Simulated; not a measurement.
Trial structure: Cu2Br2, start arrangement: twisted.

```xyz
4

Cu    -0.5922    -0.5922    -1.3200
Cu    -0.5922    -0.5922     1.3200
Br     1.7766    -0.5922    -2.1768
Br    -0.5922     1.7766     2.1768
```
Charge 0, spin multiplicity 1.

Problem. Where does a relaxation with B3LYP (VWN5)-D3(BJ)/def2-TZVP, restricted as run take it?

Solution. After 10 energy evaluations the energy has fallen by 55.8 kcal/mol and the atoms rearrange to a network that is planar, 4 bonds (2 Br with 2 neighbours, 2 Cu with 2 neighbours). Against the start: No longer counted as bonds: Cu1–Cu2 (2.64 → 2.46 Å). Newly counted as bonds: Cu1–Br4 (4.22 → 2.41 Å), Cu2–Br3 (4.22 → 2.41 Å). The end point (D2h): minimum.

Final geometry:
```xyz
4

Cu    -0.5676     0.5642    -0.9324
Cu     0.5642    -0.5676     0.9324
Br     1.1132    -1.1098    -1.3494
Br    -1.1098     1.1132     1.3494
```

Bonds are judged by distance (1.2 times the sum of covalent radii, 1.32 for bridging hydrogen, 1.5 where pieces are held stiffly; atoms across a flat four-ring of two O, N, S or halogen bridges, and doubly bridged s-block atoms, are not joined).
